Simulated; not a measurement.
CH3AlBF2NO. Total charge 0; spin multiplicity 1. The bonds changed during the relaxation, so this is another structure than the one it started from.

```json
{"atom": "O1", "x (Å)": "1.352", "y (Å)": "1.685", "z (Å)": "-0.589"}
{"atom": "C2", "x (Å)": "0.637", "y (Å)": "0.672", "z (Å)": "-0.276"}
{"atom": "Al3", "x (Å)": "0.398", "y (Å)": "-1.362", "z (Å)": "-0.518"}
{"atom": "F4", "x (Å)": "-0.118", "y (Å)": "-1.731", "z (Å)": "-2.059"}
{"atom": "N5", "x (Å)": "-1.004", "y (Å)": "-0.692", "z (Å)": "0.595"}
{"atom": "B6", "x (Å)": "-0.674", "y (Å)": "0.646", "z (Å)": "0.621"}
{"atom": "F7", "x (Å)": "-1.243", "y (Å)": "1.698", "z (Å)": "1.225"}
{"atom": "H8", "x (Å)": "1.009", "y (Å)": "2.516", "z (Å)": "-0.209"}
{"atom": "H9", "x (Å)": "1.448", "y (Å)": "-2.343", "z (Å)": "0.144"}
{"atom": "H10", "x (Å)": "-1.805", "y (Å)": "-1.089", "z (Å)": "1.065"}
```

Give the diagnostics of a CCSD(T)/def2-TZVPP run (frozen core). (Best estimate.)

The program gave: T1 = 0.0168, largest single amplitude 0.050, largest double 0.048, (T) share of the correlation energy 3.6 %, 13 CCSD cycles. The RHF solution is stable towards an unrestricted one. T1 lies under the customary mark of 0.02 for closed shells.
